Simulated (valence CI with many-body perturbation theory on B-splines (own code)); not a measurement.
## Ladder of approximations for Lr98+

Calculated by configuration interaction combined with many-body perturbation theory (CI+MBPT): three valence electrons over a frozen Dirac-Fock core [He], radial functions for each j: 11 s, 11 p, 9 d, 7 f, 5 g, 2 h, 1 i, with the one-electron correlation potential Σ1, the two-electron term Σ2, the three-electron term Σ3, Breit, model QED; selected CI, second order for the rest (own B-spline code, finite nucleus).

The last digits are not significant, and no measured levels were compared; by estimate large intervals hold to a few tenths of a per cent, small ones and those within an open d or f shell to about a per cent.

Each rung adds one term. CI alone is the Dirac-Coulomb CI over the frozen core; QED comes last and gives the full result, which names the levels. Energies are above (2s^2 2p1/2) J=1/2 on the same rung, in Ry.

Levels are named by their leading jj configuration (3d3/2^4 stands for four electrons in 3d with j = 3/2), which in mixed levels can hold well under half, so a name can repeat and another be missing. Letters in brackets count levels of one name in rising energy.

| Level | CI alone | + Σ1 | + Σ2 | + Σ3 | + Breit | Full |
| --- | --- | --- | --- | --- | --- | --- |
| (2s 2p1/2^2) J=1/2 | 35.3 | 35.3 | 35.2 | 35.2 | 40.6 | 36.1 |
| (2s^2 2p3/2) J=3/2 | 538.8 | 538.8 | 538.8 | 538.8 | 532.6 | 532.6 |
| (2s 2p1/2 2p3/2) J=3/2 [a] | 563.7 | 563.7 | 563.7 | 563.7 | 562.1 | 557.6 |
| (2s 2p1/2 2p3/2) J=5/2 | 569.2 | 569.2 | 569.2 | 569.2 | 565.0 | 560.6 |
| (2s 2p1/2 2p3/2) J=3/2 [b] | 577.2 | 577.2 | 577.2 | 577.2 | 574.5 | 570.0 |
| (2s 2p1/2 2p3/2) J=1/2 | 576.4 | 576.4 | 576.3 | 576.3 | 574.8 | 570.3 |
| (2p1/2^2 2p3/2) J=3/2 | 612.5 | 612.5 | 612.4 | 612.4 | 615.4 | 606.6 |
| (2s 2p3/2^2) J=5/2 | 1105.6 | 1105.6 | 1105.6 | 1105.6 | 1096.3 | 1091.9 |
| (2s 2p3/2^2) J=1/2 | 1116.3 | 1116.4 | 1116.4 | 1116.4 | 1109.5 | 1105.0 |
| (2s 2p3/2^2) J=3/2 | 1117.7 | 1117.8 | 1117.8 | 1117.7 | 1109.6 | 1105.2 |
| (2p1/2 2p3/2^2) J=3/2 | 1145.5 | 1145.5 | 1145.4 | 1145.4 | 1141.7 | 1132.8 |
| (2p1/2 2p3/2^2) J=5/2 | 1148.8 | 1148.7 | 1148.7 | 1148.7 | 1142.9 | 1133.9 |
| (2p1/2 2p3/2^2) J=1/2 | 1153.4 | 1153.4 | 1153.3 | 1153.3 | 1150.3 | 1141.4 |
| (2p3/2^3) J=3/2 | 1690.2 | 1690.3 | 1690.2 | 1690.2 | 1680.5 | 1671.6 |
| (2s^2 3s) J=1/2 | 1795.6 | 1795.7 | 1795.7 | 1795.7 | 1788.4 | 1788.9 |
| (2s^2 3p1/2) J=1/2 | 1806.8 | 1806.9 | 1806.8 | 1806.8 | 1800.8 | 1799.9 |
| (2s 2p1/2 3s) J=1/2 [a] | 1819.2 | 1819.2 | 1819.2 | 1819.2 | 1816.3 | 1812.5 |
| (2s 2p1/2 3s) J=3/2 | 1823.2 | 1823.2 | 1823.2 | 1823.1 | 1818.8 | 1814.9 |
| (2s 2p1/2 3s) J=1/2 [b] | 1827.0 | 1827.1 | 1827.0 | 1827.0 | 1823.4 | 1819.5 |
| (2s 2p1/2 3p1/2) J=1/2 [a] | 1828.4 | 1828.4 | 1828.4 | 1828.4 | 1826.8 | 1821.6 |
| (2s 2p1/2 3p1/2) J=3/2 | 1832.5 | 1832.5 | 1832.5 | 1832.4 | 1829.1 | 1823.9 |
| (2s 2p1/2 3p1/2) J=1/2 [b] | 1838.2 | 1838.2 | 1838.2 | 1838.2 | 1836.2 | 1831.0 |
| (2p1/2^2 3s) J=1/2 | 1860.4 | 1860.4 | 1860.3 | 1860.3 | 1862.5 | 1854.3 |
| (2p1/2^2 3p1/2) J=1/2 | 1868.7 | 1868.6 | 1868.6 | 1868.6 | 1872.0 | 1862.4 |
| (2s^2 3p3/2) J=3/2 | 1965.9 | 1966.0 | 1965.9 | 1965.9 | 1958.1 | 1957.4 |
| (2s^2 3d3/2) J=3/2 | 1972.6 | 1972.7 | 1972.7 | 1972.7 | 1964.4 | 1963.4 |
| (2s 2p1/2 3p3/2) J=3/2 [a] | 1989.3 | 1989.3 | 1989.3 | 1989.2 | 1986.0 | 1980.9 |
| (2s 2p1/2 3p3/2) J=5/2 | 1993.6 | 1993.6 | 1993.5 | 1993.5 | 1988.6 | 1983.5 |
| (2s 2p1/2 3p3/2) J=3/2 [b] | 1994.0 | 1994.0 | 1994.0 | 1994.0 | 1989.4 | 1984.3 |
| (2s 2p1/2 3p3/2) J=1/2 | 1994.1 | 1994.1 | 1994.1 | 1994.1 | 1989.7 | 1984.6 |
| (2s 2p1/2 3d3/2) J=3/2 [a] | 1994.7 | 1994.7 | 1994.7 | 1994.6 | 1991.3 | 1985.9 |

How does the ionisation energy move along the ladder, and which term matters most?

CI alone 42400, + Σ1 42401, + Σ2 42401, + Σ3 42400, + Breit 42284, + QED 42271 eV. The largest step is Breit, -116 eV. NIST lists 42300 ± 500 eV (theoretical).

The run behind this took 1.8 min of wall time on one thread of Arm Neoverse V1. The host was shared with other jobs, which can slow a run.
